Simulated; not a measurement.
V II, 22 electrons, occupied as [Ar] 3d4.

All-electron calculation, Dirac Kohn-Sham, PBE, spin-unpolarised, spherical densities, point nucleus; open shells fill j = l - 1/2 first. Program: a radial shooting solver on a logarithmic mesh with Libxc functionals.

Energy parts (Ry):
part                       energy
total                 -1897.51472
kinetic                1917.88719
electron-nucleus      -4514.50064
Hartree                 789.44739
exchange-correlation    -90.34865

Orbitals (lengths in bohr, moments of r in powers of bohr; r(max) is where P^2 peaks):
| orbital | occ. | eigenvalue (Ry) | r(max) | small-component weight |
|---|---|---|---|---|
| 1s1/2 | 2 | -394.4496 | 0.04349 | 6.80e-03 |
| 2s1/2 | 2 | -44.44407 | 0.2556 | 1.20e-03 |
| 2p1/2 | 2 | -37.48699 | 0.2065 | 1.18e-03 |
| 2p3/2 | 4 | -36.96478 | 0.2088 | 1.17e-03 |
| 3s1/2 | 2 | -5.37478 | 0.8220 | 2.48e-04 |
| 3p1/2 | 2 | -3.50405 | 0.8450 | 2.13e-04 |
| 3p3/2 | 4 | -3.44447 | 0.8517 | 2.10e-04 |
| 3d3/2 | 4 | -0.66101 | 0.9192 | 1.09e-04 |
| 3d5/2 | 0 | -0.65674 | 0.9220 | 1.08e-04 |
| 4s1/2 | 0 | -0.69730 | 2.709 | 2.70e-05 |
| 4p1/2 | 0 | -0.43024 | 3.409 | 1.71e-05 |
| 4p3/2 | 0 | -0.42699 | 3.434 | 1.69e-05 |

The highest occupied level is 3d3/2 at -8.993 eV. The configuration is held as typed, so some empty levels lie below it. The density falls to 0.001 e/bohr^3 at r = 3.69 bohr. Summed over all electrons, <r^2> = 23.53 bohr^2, which gives a Langevin (diamagnetic) susceptibility term of -18.6 x 10^-6 cm^3/mol.

The run behind this took 0.1 s of wall time on one thread (processor not recorded).
